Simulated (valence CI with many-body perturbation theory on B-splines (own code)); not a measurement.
**E1 line list for Fl83+**

Calculated by configuration interaction combined with many-body perturbation theory (CI+MBPT): three valence electrons over a frozen Dirac-Fock core [Ar] 3d10, radial functions for each j: 11 s, 11 p, 9 d, 7 f, 5 g, 2 h, 1 i, with the one-electron correlation potential Σ1 (screened to all orders), the two-electron term Σ2, the three-electron term Σ3, Breit, model QED; selected single and double excitations, second order for the rest (own B-spline code, finite nucleus).

No measured spectrum was set against this ion. As an estimate, large intervals hold to a few tenths of a per cent, small ones and those within an open d or f shell to about a per cent. The start configuration was taken from a lighter ion of the sequence.

Lines 1 to 50 of 264 in falling wavelength, among levels below 24888 × 10³ cm⁻¹, chosen from the strongest by gf and those to the six lowest levels. Wavelengths and rates use the calculated energies. Electric multipoles are in the length gauge, E1 and E2 with the static RPA response of the core. Weak lines are less certain than strong ones. Lines between different terms over intervals too small for the method are left out, as are lines whose strength nearly cancels. The highest levels of a list are the least certain.

Levels are named by their leading jj configuration (3d3/2^4 stands for four electrons in 3d with j = 3/2), which in mixed levels can hold well under half, so a name can repeat and another be missing. Letters in brackets count levels of one name in rising energy.

```
λ vac (nm)                          Upper                       Lower   A (s⁻¹)  S (a.u.)
     6.699      (4p1/2 4p3/2 4d3/2) J=7/2  (4s 4p3/2 4d3/2) J=5/2 [b]  2.43e+10  2.89e-02
     6.590     (4s 4p1/2 4p3/2) J=3/2 [a]          (4s^2 4p3/2) J=3/2  8.09e+09  4.57e-03
     6.577         (4s 4p1/2 4d3/2) J=5/2          (4s^2 4d3/2) J=3/2  4.29e+10  3.61e-02
     6.343      (4p1/2 4p3/2 4d5/2) J=9/2  (4s 4p3/2 4d5/2) J=7/2 [b]  2.17e+10  2.74e-02
     6.189  (4p1/2 4p3/2 4d5/2) J=7/2 [b]  (4s 4p3/2 4d5/2) J=5/2 [b]  4.25e+10  3.98e-02
     6.185          (4p1/2^2 4d3/2) J=3/2  (4s 4p1/2 4d3/2) J=3/2 [b]  3.97e+10  1.85e-02
     6.177          (4p1/2 4p3/2^2) J=5/2          (4s 4p3/2^2) J=3/2  3.74e+10  2.61e-02
     6.155         (4s 4p1/2 4f5/2) J=7/2          (4s^2 4f5/2) J=5/2  6.35e+10  5.85e-02
     6.089         (4s 4p1/2 4d5/2) J=7/2          (4s^2 4d5/2) J=5/2  5.82e+10  5.19e-02
     6.054         (4s 4p1/2 4p3/2) J=5/2          (4s^2 4p3/2) J=3/2  5.30e+10  3.48e-02
     6.042         (4s 4p1/2 4f7/2) J=9/2          (4s^2 4f7/2) J=7/2  7.90e+10  8.60e-02
     6.029          (4p1/2^2 4d3/2) J=3/2      (4s 4p1/2 4d3/2) J=1/2  3.71e+10  1.60e-02
     5.961  (4p1/2 4p3/2 4d3/2) J=5/2 [a]  (4s 4p3/2 4d3/2) J=5/2 [a]  3.79e+10  2.38e-02
     5.928      (4p1/2 4p3/2 4d5/2) J=9/2  (4s 4p3/2 4d5/2) J=7/2 [a]  2.53e+10  2.60e-02
     5.919  (4p1/2 4p3/2 4d3/2) J=5/2 [a]  (4s 4p3/2 4d3/2) J=3/2 [a]  2.60e+10  1.60e-02
     5.912     (4s 4p1/2 4f7/2) J=7/2 [b]          (4s^2 4f7/2) J=7/2  6.02e+10  4.91e-02
     5.898     (4s 4p1/2 4f5/2) J=5/2 [b]          (4s^2 4f5/2) J=5/2  5.90e+10  3.59e-02
     5.895  (4p1/2 4p3/2 4d3/2) J=5/2 [b]  (4s 4p3/2 4d3/2) J=5/2 [b]  2.72e+10  1.65e-02
     5.882         (4s 4p1/2 4f5/2) J=3/2          (4s^2 4f5/2) J=5/2  7.45e+10  2.99e-02
     5.831         (4s 4p1/2 4f7/2) J=5/2          (4s^2 4f7/2) J=7/2  7.50e+10  4.40e-02
     5.823      (4p1/2 4p3/2 4d3/2) J=7/2      (4s 4p3/2 4d3/2) J=7/2  4.79e+10  3.74e-02
     5.796     (4s 4p1/2 4d5/2) J=5/2 [b]          (4s^2 4d5/2) J=5/2  5.99e+10  3.46e-02
     5.795  (4p1/2 4p3/2 4d3/2) J=3/2 [a]  (4s 4p3/2 4d3/2) J=3/2 [a]  4.32e+10  1.66e-02
     5.766  (4p1/2 4p3/2 4d5/2) J=5/2 [a]  (4s 4p3/2 4d5/2) J=3/2 [a]  5.25e+10  2.98e-02
     5.765          (4p1/2^2 4p3/2) J=3/2  (4s 4p1/2 4p3/2) J=3/2 [b]  5.78e+10  2.19e-02
     5.749             (4s 4p1/2^2) J=1/2          (4s^2 4p1/2) J=1/2  1.23e+11  2.31e-02
     5.729         (4s 4p1/2 4d5/2) J=3/2          (4s^2 4d5/2) J=5/2  7.68e+10  2.85e-02
     5.703          (4p1/2^2 4d5/2) J=5/2      (4s 4p1/2 4d5/2) J=3/2  5.85e+10  3.21e-02
     5.699     (4s 4p1/2 4d3/2) J=3/2 [b]          (4s^2 4d3/2) J=3/2  5.35e+10  1.95e-02
     5.654          (4p1/2^2 4f5/2) J=5/2      (4s 4p1/2 4f5/2) J=3/2  7.33e+10  3.92e-02
     5.638          (4p1/2^2 4f5/2) J=5/2  (4s 4p1/2 4f5/2) J=5/2 [b]  8.56e+10  4.54e-02
     5.638          (4p1/2^2 4d5/2) J=5/2  (4s 4p1/2 4d5/2) J=5/2 [b]  7.48e+10  3.97e-02
     5.637  (4p1/2 4p3/2 4d5/2) J=5/2 [b]  (4s 4p3/2 4d5/2) J=7/2 [b]  4.18e+10  2.22e-02
     5.618          (4p1/2 4p3/2^2) J=1/2          (4s 4p3/2^2) J=1/2  1.19e+11  2.08e-02
     5.594          (4p1/2^2 4f7/2) J=7/2      (4s 4p1/2 4f7/2) J=5/2  1.04e+11  7.22e-02
     5.527      (4p1/2 4p3/2 4d5/2) J=3/2  (4s 4p3/2 4d5/2) J=5/2 [a]  1.07e+11  3.56e-02
     5.522          (4p1/2^2 4f7/2) J=7/2  (4s 4p1/2 4f7/2) J=7/2 [b]  1.01e+11  6.72e-02
     5.521     (4s 4p1/2 4p3/2) J=3/2 [b]          (4s^2 4p3/2) J=3/2  8.06e+10  2.68e-02
     5.471  (4p1/2 4p3/2 4d5/2) J=5/2 [a]  (4s 4p3/2 4d5/2) J=5/2 [a]  6.22e+10  3.01e-02
     5.443         (4s 4p1/2 4p3/2) J=1/2          (4s^2 4p3/2) J=3/2  8.63e+10  1.37e-02
     5.422          (4p1/2^2 4f5/2) J=5/2      (4s 4p1/2 4f5/2) J=7/2  1.57e+11  7.41e-02
     5.413          (4p1/2^2 4f7/2) J=7/2      (4s 4p1/2 4f7/2) J=9/2  1.49e+11  9.32e-02
     5.403          (4p1/2^2 4d3/2) J=3/2      (4s 4p1/2 4d3/2) J=5/2  1.67e+11  5.21e-02
     5.386          (4p1/2^2 4d5/2) J=5/2      (4s 4p1/2 4d5/2) J=7/2  1.52e+11  7.03e-02
     5.332  (4p1/2 4p3/2 4d5/2) J=7/2 [a]      (4s 4p3/2 4d5/2) J=9/2  1.20e+11  7.19e-02
     5.314          (4p1/2 4p3/2^2) J=3/2          (4s 4p3/2^2) J=5/2  1.29e+11  3.84e-02
     5.307  (4p1/2 4p3/2 4d5/2) J=5/2 [b]  (4s 4p3/2 4d5/2) J=7/2 [a]  7.38e+10  3.27e-02
     5.281  (4p1/2 4p3/2 4d5/2) J=7/2 [b]  (4s 4p3/2 4d5/2) J=7/2 [a]  4.57e+10  2.66e-02
     5.280          (4p1/2^2 4p3/2) J=3/2      (4s 4p1/2 4p3/2) J=5/2  1.75e+11  5.07e-02
     5.258          (4p1/2 4p3/2^2) J=5/2          (4s 4p3/2^2) J=5/2  8.41e+10  3.62e-02
```

Time and hardware: the calculation behind this needed 83 s on one thread of Intel Xeon 6975P-C (Granite Rapids). The host was shared with other jobs, which can slow a run.
